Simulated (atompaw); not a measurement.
How hard is this Ac (Z = 89) PAW (atompaw) potential?

- Element: actinium
- Generator: atompaw 4.2.0.5
- Type: PAW
- Functional: LDA (PW92)
- Relativity: scalar-relativistic
- Frozen core: [Xe] 4f14 5d10
- Valence charge: 11
- Reference configuration: 5f0 6s2 6p6 6d1 7s1.75 7p0 (charge +0.25)
- Partial waves: 6s (bound): rc 2.95 bohr; 7s (bound): rc 2.80 bohr; 6p (bound): rc 2.90 bohr; 7p (bound, empty): rc 3.00 bohr; 6d (bound): rc 3.00 bohr; 6d channel at 2.75 Ry: rc 3.00 bohr; 5f (bound, empty): rc 1.50 bohr; 5f channel at 1.05 Ry: rc 3.00 bohr
- Local potential: bessel scheme, radius 2.45 bohr
- Core correction: smooth core density matched at 1.55 bohr
- Augmentation charge: besselshape compensation charge, radius 2.70 bohr; PAW radius 3.00 bohr; waves and projectors: custom polynom2 7 10 vanderbiltortho

The pseudo-atom Hamiltonian at the reference potential is diagonalised in spherical Bessel functions j_l(qr) that vanish at 20 bohr, with q² up to the cutoff. All-electron valence levels (Ry): 6s -3.1010, 7s -0.3849, 6p -1.5880, 7p -0.1613, 6d -0.2653, 5f -0.1060.

Q: How do the lowest levels (Ry) of each channel move with the cutoff, and are there ghosts?

A:

```json
{"cutoff (Ry)": "8", "s #1": "-3.0964", "s #2": "-0.3833", "p #1": "-1.5650", "p #2": "-0.1594", "p #3": "0.0103", "d #1": "-0.2574", "f #1": "0.0521", "f #2": "0.1497", "Σ f·Δε (mRy)": "157.9"}
{"cutoff (Ry)": "12", "s #1": "-3.0982", "s #2": "-0.3839", "p #1": "-1.5811", "p #2": "-0.1607", "p #3": "0.0100", "d #1": "-0.2640", "f #1": "0.0520", "f #2": "0.1490", "Σ f·Δε (mRy)": "50.0"}
{"cutoff (Ry)": "18", "s #1": "-3.1002", "s #2": "-0.3847", "p #1": "-1.5856", "p #2": "-0.1611", "p #3": "0.0098", "d #1": "-0.2646", "f #1": "0.0461", "f #2": "0.1014", "Σ f·Δε (mRy)": "17.5"}
{"cutoff (Ry)": "25", "s #1": "-3.1007", "s #2": "-0.3847", "p #1": "-1.5868", "p #2": "-0.1612", "p #3": "0.0098", "d #1": "-0.2651", "f #1": "-0.0681", "f #2": "0.0553", "Σ f·Δε (mRy)": "8.5"}
{"cutoff (Ry)": "30", "s #1": "-3.1008", "s #2": "-0.3849", "p #1": "-1.5875", "p #2": "-0.1613", "p #3": "0.0098", "d #1": "-0.2651", "f #1": "-0.0809", "f #2": "0.0550", "Σ f·Δε (mRy)": "3.9"}
{"cutoff (Ry)": "40", "s #1": "-3.1009", "s #2": "-0.3849", "p #1": "-1.5877", "p #2": "-0.1613", "p #3": "0.0098", "d #1": "-0.2653", "f #1": "-0.0828", "f #2": "0.0550", "Σ f·Δε (mRy)": "2.1"}
{"cutoff (Ry)": "50", "s #1": "-3.1010", "s #2": "-0.3849", "p #1": "-1.5879", "p #2": "-0.1613", "p #3": "0.0098", "d #1": "-0.2653", "f #1": "-0.0882", "f #2": "0.0549", "Σ f·Δε (mRy)": "0.8"}
{"cutoff (Ry)": "60", "s #1": "-3.1010", "s #2": "-0.3849", "p #1": "-1.5879", "p #2": "-0.1613", "p #3": "0.0098", "d #1": "-0.2653", "f #1": "-0.0891", "f #2": "0.0549", "Σ f·Δε (mRy)": "0.5"}
{"cutoff (Ry)": "400", "s #1": "-3.1010", "s #2": "-0.3849", "p #1": "-1.5880", "p #2": "-0.1613", "p #3": "0.0098", "d #1": "-0.2653", "f #1": "-0.1050", "f #2": "0.0546", "Σ f·Δε (mRy)": "0.0"}
```

Result: no extra level below or beside the all-electron valence levels (s, p, d, f tested); 10 mRy is reached at 25 Ry and 1 mRy at 50 Ry.

The cutoffs count occupied waves only; the empty 5f level needs 160 Ry at the loose tolerance.

The atompaw run behind this took 14 s on one thread (processor not recorded).
